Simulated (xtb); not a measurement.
C6H12BO2, charge +1, singlet, at a GFN2-xTB geometry (a state made from the parent by changing its charge); GFN2-xTB (xtb).

xtb was given this input:
```
$ xtb mol.xyz --gfn 2 --chrg 1 --hess --json

# file mol.xyz
21

C      1.49202579     1.21349012    -0.64470143
C      0.79342459    -0.05676484    -0.21146057
C      1.32126196    -1.26917907    -0.93992452
O      1.20805843    -0.24802578     1.26640390
B      0.08172798     0.01706875     1.77838249
O     -1.08704255     0.27329974     1.36687474
C     -0.80952369     0.05340257    -0.13885228
C     -1.54379516    -1.22430206    -0.48178847
C     -1.40301144     1.25210583    -0.83892589
H      2.56542186     1.08621440    -0.52444815
H      1.18631217     2.06958749    -0.04996221
H      1.28877669     1.41363096    -1.69324165
H      0.93776721    -2.19915933    -0.53375553
H      2.40548611    -1.28784483    -0.86298552
H      1.05365341    -1.20402808    -1.99174852
H     -2.60175074    -1.09380162    -0.26606015
H     -1.43738874    -1.44466833    -1.54052334
H     -1.18407259    -2.06911976     0.09869495
H     -0.98470160     2.18935716    -0.48752644
H     -1.23293681     1.16658505    -1.90941809
H     -2.47562624     1.27319618    -0.66324802
```

Question: Predict the main parts of the log of this xtb run.

Answer: 
```
   ID    Z sym.   atoms
    1    6 C      1-3, 7-9
    2    8 O      4, 6
    3    5 B      5
    4    1 H      10-21

           -------------------------------------------------
          |                Calculation Setup                |
           -------------------------------------------------

           -------------------------------------------------
          |                 G F N 2 - x T B                 |
           -------------------------------------------------

          ...................................................
          :                      SETUP                      :
          :.................................................:
          :  # basis functions                  48          :
          :  # atomic orbitals                  48          :
          :  # shells                           30          :
          :  # electrons                        50          :
          :  max. iterations                   250          :
          :  Hamiltonian                  GFN2-xTB          :
          :  restarted?                      false          :
          :  GBSA solvation                  false          :
          :  PC potential                    false          :
          :  electronic temp.          300.0000000     K    :
          :  accuracy                    1.0000000          :
          :  -> integral cutoff          0.2500000E+02      :
          :  -> integral neglect         0.1000000E-07      :
          :  -> SCF convergence          0.1000000E-05 Eh   :
          :  -> wf. convergence          0.1000000E-03 e    :
          :  Broyden damping             0.4000000          :
          :  net charge                          1          :
          :  unpaired electrons                  0          :
          ...................................................

 iter      E             dE          RMSdq      gap      omega  full diag
   1    -28.0475657 -0.280476E+02  0.552E+00    5.88       0.0  T
   2    -28.2466003 -0.199035E+00  0.375E+00    2.45       1.0  T
   3    -28.2574019 -0.108016E-01  0.189E+00    3.76       1.0  T
   4    -28.2670751 -0.967314E-02  0.550E-01    2.53       1.0  T
   5    -28.2771472 -0.100721E-01  0.237E-01    3.01       1.0  T
   6    -28.2768320  0.315190E-03  0.146E-01    3.09       1.0  T
   7    -28.2773019 -0.469837E-03  0.212E-02    2.98       1.0  T
   8    -28.2773038 -0.198398E-05  0.113E-02    2.99       1.9  T
[...]
         :: total energy             -27.935964760658 Eh    ::
[...]
       1     45.22    -1.49562 ( 40.08%)    -1.08596 ( 59.92%)    -1.25014
       2    163.15    -0.74924 ( 99.13%)    -0.70610 (  0.87%)    -0.74886
       3    210.34    -0.60845 ( 99.68%)    -0.63086 (  0.32%)    -0.60852
       4    242.40    -0.53226 ( 99.82%)    -0.58884 (  0.18%)    -0.53236
       5    261.63    -0.49221 ( 99.87%)    -0.56623 (  0.13%)    -0.49231
       6    268.27    -0.47922 ( 99.88%)    -0.55881 (  0.12%)    -0.47932
       7    281.89    -0.45383 ( 99.90%)    -0.54414 (  0.10%)    -0.45392
   ------------------------------------------------------------------------

   temp. (K)  partition function   enthalpy   heat capacity  entropy
                                   cal/mol     cal/K/mol   cal/K/mol   J/K/mol
 298.15  VIB   276.                 4674.676     33.012     26.030
         ROT  0.185E+06              888.752      2.981     27.079
         INT  0.511E+08             5563.428     35.993     53.109
         TR   0.138E+28             1481.254      4.968     40.411
         TOT                        7044.6824    40.9612    93.5204   391.2893

       T/K    H(0)-H(T)+PV         H(T)/Eh          T*S/Eh         G(T)/Eh
   ------------------------------------------------------------------------
    298.15    0.112264E-01    0.186075E+00    0.444346E-01    0.141641E+00
   ------------------------------------------------------------------------

         :::::::::::::::::::::::::::::::::::::::::::::::::::::
         ::                  THERMODYNAMIC                  ::
         :::::::::::::::::::::::::::::::::::::::::::::::::::::
         :: total free energy         -27.794324111320 Eh   ::
         ::.................................................::
         :: total energy              -27.935964761771 Eh   ::
         :: zero point energy           0.174848785025 Eh   ::
         :: G(RRHO) w/o ZPVE           -0.033208134574 Eh   ::
         :: G(RRHO) contrib.            0.141640650451 Eh   ::
         :::::::::::::::::::::::::::::::::::::::::::::::::::::

           -------------------------------------------------
          | TOTAL ENERGY              -27.935964761771 Eh   |
          | TOTAL ENTHALPY            -27.749889560808 Eh   |
          | TOTAL FREE ENERGY         -27.794324111320 Eh   |
          | GRADIENT NORM               0.000048970563 Eh/α |
          | HOMO-LUMO GAP               2.987089499324 eV   |
           -------------------------------------------------

normal termination of xtb
```
